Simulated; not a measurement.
Values are calculated unless marked as measured or tabulated.
Q: All-electron atom: Ra3+ in [Hg] 6p5 (the NIST ground configuration). Level of theory: Dirac Kohn-Sham, BLYP, spin-unpolarised, spherical densities, point nucleus; open shells are shared between the two j in proportion to 2j + 1; speed of light set to 171.295 atomic units (1.25 times the physical value, a model run) (a radial shooting solver on a logarithmic mesh with Libxc functionals). Some entries of the table are withheld. Estimate them.

orbital,occ.,eigenvalue (hartree),<1/r> (bohr^-1),r(max) (bohr)
1s1/2,2,-3631.138,101.8,0.009803
2s1/2,2,-649.6007,24.90,0.05570
2p1/2,2,-626.3056,24.88,0.04148
2p3/2,4,-562.0298,21.31,0.04658
3s1/2,2,-161.6060,9.370,(1)
3p1/2,2,-150.7505,9.300,0.1440
3p3/2,4,-136.2171,8.356,0.1542
3d3/2,4,-117.6253,8.276,0.1195
3d5/2,6,-114.2412,8.043,0.1224
4s1/2,2,-40.08362,4.086,0.3425
4p1/2,2,-35.22361,3.988,(2)
4p3/2,4,-31.54467,3.658,(3)
4d3/2,4,-23.24546,3.482,0.3480
4d5/2,6,-22.47599,3.401,0.3542
4f5/2,6,-11.41072,3.121,0.3051
4f7/2,8,-11.21215,3.090,0.3078
5s1/2,2,-8.99589,(4),0.7215
5p1/2,2,-7.19408,1.699,0.7477
5p3/2,4,-6.38445,1.575,0.7914
5d3/2,4,-3.58692,1.348,0.8706
5d5/2,6,-3.45545,1.318,0.8864
6s1/2,2,-2.00313,0.7562,1.579
6p1/2,1.66667,-1.51114,0.6679,1.742
6p3/2,3.33333,-1.38100,0.6217,1.855

A: 
(1) 3s1/2 r(max) (bohr): 0.1545
(2) 4p1/2 r(max) (bohr): 0.3392
(3) 4p3/2 r(max) (bohr): 0.3593
(4) 5s1/2 <1/r> (bohr^-1): 1.804

The calculation behind this took 0.17 s on one thread (processor not recorded).
